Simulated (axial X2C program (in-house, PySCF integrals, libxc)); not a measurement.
FlBr: from the spin-free to the two-component result

Computed with an axial X2C code built on PySCF integrals. Spin-free means the one-electron spin-free X2C Hamiltonian; two-component (2c) means X2C with spin–orbit coupling and atomic mean-field two-electron Coulomb and Gaunt terms, so the difference of the two also holds small scalar two-electron terms. Basis: Fl dyall-v2z [12s14p11d7f], Br dyall-v2z [7s8p5d] (cores contracted in-house); Gaussian nuclei, density fitting, unrestricted open shells. Masses: Fl 289 u (mass number), Br 78.918 u.

Spin-free state: M_S = 1/2, Λ = 1 (beyond evenly filled blocks: π+α); fragments Fl + Br.

```json
{"level": "PBE0", "Re (Å)": "2.727", "ωe (cm⁻¹)": "194.2", "De (eV)": "3.291", "μ (D)": "-4.83"}
{"level": "r2SCAN0", "Re (Å)": "2.723", "ωe (cm⁻¹)": "196.2", "De (eV)": "3.101", "μ (D)": "-5.01"}
{"level": "BHandHLYP", "Re (Å)": "2.741", "ωe (cm⁻¹)": "193.0", "De (eV)": "3.040", "μ (D)": "-5.22"}
```

Dipoles are positive if Br is the positive end.

Question: Within this multiplet, which Ω should lie lowest by the rule for regular and inverted multiplets?

Answer: The open π shell holds one electron, so the multiplet is regular: Ω = Λ − 1/2 = 1/2. The PBE0 2c search agrees.

Two-component determinant lowest at the distance of the search:

Ω = 1/2 (⟨Sz⟩ = -0.18, ⟨Lz⟩ = 0.68 at PBE0); fragments Fl + Br.

```tsv
level	Re (Å)	ωe (cm⁻¹)	De (eV)	μ (D)
PBE0	2.852	142.6	0.935	-4.32
r2SCAN0	2.838	147.6	n/a	-4.55
BHandHLYP	2.895	128.7	n/a	-4.05
```

Question: From the two tables, how do the constants change at the PBE0 level (2c against spin-free)?

Answer: At the PBE0 level Re goes up by 0.125 Å and ωe drops by 51.6 cm⁻¹; De changes by -2.356 eV.

The state is a single determinant with fixed occupations, the lowest that a limited PBE0 search found. De is counted from the lowest determinant-based energies of the atoms at the same level, without counterpoise correction. De is not given where an atomic determinant may have missed its ground term or J level, or where the truncated virtual space spoils (T). Density functionals use the spin component along the axis (collinear). Without a current term, density functionals place determinants with orbital angular momentum somewhat too high.

Time and hardware: 6 timed runs behind this (inputs of 2 atoms) took 12 to 31 s of wall time each (median 21 s), on one thread of Arm Neoverse N1. The hosts were shared with other jobs, which can slow a run.
